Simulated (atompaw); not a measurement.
Building the PAW (atompaw) potential for radium (PBE, scalar-relativistic).

| Item | Value |
| --- | --- |
| Element | radium (Ra) |
| Generator | atompaw 4.2.0.5 |
| Type | PAW |
| Functional | PBE |
| Relativity | scalar-relativistic |
| Frozen core | [Rn] |
| Valence charge | 2 |
| Reference configuration | 6d0 7s1.5 7p0.5 |
| Partial waves | 7s (bound): rc 3.00 bohr; 7s channel at 0.75 Ry: rc 3.00 bohr; 7p (bound): rc 3.00 bohr; 7p channel at 4.85 Ry: rc 3.00 bohr; 6d (bound, empty): rc 3.00 bohr; 6d channel at 0.8 Ry: rc 3.00 bohr |
| Local potential | troulliermartins scheme with l = 3 at -0.5 Ry, radius 2.10 bohr |
| Core correction | smooth core density matched at 1.95 bohr |
| Augmentation charge | besselshape compensation charge, radius 2.45 bohr; PAW radius 3.00 bohr; waves and projectors: modrrkj vanderbiltortho |

All-electron outer shells of the reference configuration (PBE, scalar-relativistic, ld1.x):

```csv
shell,level (eV),outermost node (bohr),outermost maximum (bohr)
6s,-35.68,0.86,1.53
6p,-17.27,0.98,1.84
7s,-3.67,1.99,4.05
6d,-1.77,1.22,2.96
7p,-1.33,2.55,5.67
```

(1) Does the generator finish with these settings?

Answers

(1) No. atompaw 4.2.0.5 stopped with "atompaw: The overlap operator has at least one negative eigenvalue!": the overlap operator built from these waves and projectors is not positive definite.

Cost: the atompaw run behind this lasted 15 s of wall time on one thread (processor not recorded).
